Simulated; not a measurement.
Compare A (`FC[CH](Cl)[GeH3]`) with its isomer B (`F[CH]([GeH3])CCl`).

Calculated with an electronic-structure code (gas phase, PBE0-D4/def2-TZVP geometries, no zero-point term in ΔE). CBS: MP2 limit from def2 TZ/QZ plus the TZ coupled-cluster correction, frozen cores. Functionals use def2-TZVPP. B3LYP here is the variant with VWN-RPA as its local correlation; programs differ in this. For Ge outer-core shells are correlated without core-valence functions, which leaves a few kJ/mol of doubt a bond. Scalar relativity is left out up to krypton. Each species was taken in one conformer, which may not be the lowest.

A:

```xyz
11

F    -1.6574    0.1083   -2.0061
C    -0.7007   -0.4024   -1.1541
C    -0.3316    0.5906   -0.0917
Cl    0.4691    2.0226   -0.8025
Ge    0.8788   -0.1806    1.2714
H     0.1701   -0.6820   -1.7537
H    -1.1214   -1.2987   -0.6829
H    -1.2357    0.9566    0.3980
H     0.1827   -1.3779    1.9439
H     2.1636   -0.6445    0.5734
H     1.1826    0.9080    2.3043
```

B:

```xyz
11

F     0.128    1.496   -1.097
C     0.401    0.281   -0.487
Ge   -1.263   -0.814   -0.518
C     0.892    0.507    0.911
Cl    2.477    1.330    0.952
H     1.172   -0.220   -1.082
H    -2.316   -0.149    0.379
H    -0.942   -2.222    0.010
H    -1.761   -0.892   -1.965
H     1.015   -0.447    1.425
H     0.197    1.131    1.472
```

Q: Which is lower in electronic energy at CCSD(T)/CBS, and by how much? (Best estimate.)

A: Computed: A, by 10.7 kJ/mol.

Q: Give E(B) − E(A) in kJ/mol with r2SCAN-D4, CCSD/def2-TZVPP, PBE0-D4, B3LYP, ωB97M-V, B3LYP-D4, MP2/def2-TZVPP. (Estimate.)

A: Computed: r2SCAN-D4 6.8, CCSD/def2-TZVPP 10.1, PBE0-D4 7.9, B3LYP 4.8, ωB97M-V 8.6, B3LYP-D4 6.7, MP2/def2-TZVPP 13.1. None reverses the order clearly.

Largest T1 diagnostic: 0.011.

Wall times of runs on species here (11 atoms): CCSD(T)/def2-TZVPP single point (2 runs), 4.3 to 7 s each on one NVIDIA H100 GPU, with 2 threads; r2SCAN-D4/def2-TZVPP single point (2 runs), 8.5 to 9 s each on 2 threads; B3LYP-D4/def2-TZVPP single point (2 runs), 9.6 to 11 s each on 2 threads; wB97M-V/def2-TZVPP single point (2 runs), 21 s each on 2 threads. The processor was AMD EPYC 7R13. The hosts and some GPUs were shared, and the program was a development build.
